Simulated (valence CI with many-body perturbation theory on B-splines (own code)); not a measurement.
# Mt LXXXVIII: magnetic and hyperfine properties of the levels

Calculated by relativistic CI+MBPT: four valence electrons over a frozen Dirac-Fock core [Ar], radial functions for each j: 7 s, 7 p, 8 d, 6 f, 4 g, 1 h, with the one-electron correlation potential Σ1, the two-electron term Σ2, the three-electron term Σ3, Breit, model QED; selected CI, second order for the rest, scaled by the run's own slope (own B-spline code, finite nucleus).

No measured spectrum was set against this ion. As an estimate, large intervals hold to a few tenths of a per cent, small ones and those within an open d or f shell to about a per cent. Excitations out of the core, of the other parity, are not computed and may begin above about 411 eV (a cautious bound); beyond it only levels of the ground parity were kept, without lifetimes. Only levels of the ground parity were solved; by the run's estimate the other parity begins above the list, which can be wrong where configurations are misplaced.

A/g_I is the dipole constant over the nuclear g factor μ/I (μ in nuclear magnetons, uniformly magnetised nucleus), B/Q the quadrupole constant per barn. Both hold the static response of the core; the bare values leave it out. Large factors of s and p1/2 electrons are usually good to 5 to 10 %; those of open d and f shells near neutrality can be off by tens of per cent, and small factors of p3/2, d and f electrons come from cancelling terms and can be off by a factor of two or in sign, in half-filled shells by more. B is blank for J = 1/2, where it vanishes, and for nearly pure S terms. Energies count from the lowest level. Levels with J = 0 are left out.

Levels are named by their leading jj configuration (3d3/2^4 stands for four electrons in 3d with j = 3/2), which in mixed levels can hold well under half, so a name can repeat and another be missing.

| Level | E (eV) | g | A/g_I (MHz) | A/g_I bare | B/Q (MHz/b) | B/Q bare |
| --- | --- | --- | --- | --- | --- | --- |
| (3d3/2^3 3d5/2) J=1 | 430.73 | 1.475 | -61300 | -54500 | 63600 | 62800 |
| (3d3/2^3 3d5/2) J=4 | 445.94 | 1.025 | 261000 | 264000 | -11800 | -14800 |
| (3d3/2^3 3d5/2) J=2 | 456.49 | 1.142 | 177000 | 181000 | 327000 | 326000 |
| (3d3/2^3 3d5/2) J=3 | 460.89 | 1.061 | 236000 | 240000 | 256000 | 255000 |

Cost: the calculation behind this needed 17 s of wall time on one thread of Intel Xeon at 2.3 GHz. The host was shared with other jobs, which can slow a run.
